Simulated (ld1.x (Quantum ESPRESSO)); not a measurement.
Wu–Cohen ultrasoft dataset for Bi, scalar-relativistic all-electron reference.

```json
{
  "Element": "bismuth (Bi)",
  "Generator": "ld1.x (Quantum ESPRESSO) 7.5",
  "Type": "ultrasoft",
  "Functional": "Wu–Cohen",
  "Relativity": "scalar-relativistic",
  "Frozen core": "[Xe] 4f14 5d10",
  "Valence charge": "5",
  "Reference configuration": "6s2 6p2 (charge +1)",
  "Partial waves": "6s (bound): rcut 1.50, rcutus 1.60 bohr; 6s channel at -0.5 Ry: rcut 1.50, rcutus 1.60 bohr; 6p (bound): rcut 2.45, rcutus 2.65 bohr; 6p channel at 1.4 Ry: rcut 2.45, rcutus 2.65 bohr; 6d channel at 0.15 Ry: rcut 1.75, rcutus 2.35 bohr",
  "Local potential": "all-electron potential smoothed inside 2.30 bohr (lloc = -1)",
  "Core correction": "none",
  "Augmentation charge": "PSQ, inside the norm-conserving radii"
}
```

Task: Does the generator finish with these settings?

Result: No. ld1.x (Quantum ESPRESSO) 7.5 stopped with "chargeps: negative rho": the pseudo-density turned negative during the self-consistent test, most likely because a state had been found with a wrong node count and its wave set to zero before. Before that it printed "Warning: n=1, l=0 expected 0 nodes, found 1".

Timing: the run behind this lasted 0.49 s of wall time on one thread (processor not recorded).
